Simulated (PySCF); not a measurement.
H2Al2F4, singlet, at a GFN2-xTB geometry (such geometries of metal compounds can be far from the true shape).

Here is a job for PySCF.
```python
from pyscf import gto, scf, dft

mol = gto.M(
    atom='''
Al    1.268999    0.003900    0.002158
Al   -1.268999   -0.003900   -0.002158
H    -0.003736    1.213257    0.004114
F     2.027905    0.001340    1.446256
F     2.032782    0.011141   -1.439350
H     0.003736   -1.213257   -0.004114
F    -2.032782   -0.011141    1.439350
F    -2.027905   -0.001340   -1.446256
''',
    basis='6-311g**',
    charge=0,
    spin=0,
    verbose=4,
)

mf = dft.RKS(mol)
mf.xc = 'b3lyp'
mf = mf.density_fit(auxbasis='def2-universal-jkfit')
mf.kernel()
```

**Question.** What does this run give for the dipole moment, Mulliken (on the basis functions themselves) charges in atom order, nuclear repulsion energy, HOMO-LUMO gap, HOMO energy?

**Answer.** 
```
Property                                                                                                                                     Value
------------------------------------------------------------------  ------------------------------------------------------------------------------
dipole moment                                                                                                                               0.00 D
Mulliken (on the basis functions themselves) charges in atom order  Al1 1.11, Al2 1.11, H3 -0.25, F4 -0.43, F5 -0.43, H6 -0.25, F7 -0.43, F8 -0.43
nuclear repulsion energy                                                                                                               353.4892 Eh
HOMO-LUMO gap                                                                                                                              8.32 eV
HOMO energy                                                                                                                              -10.30 eV
```
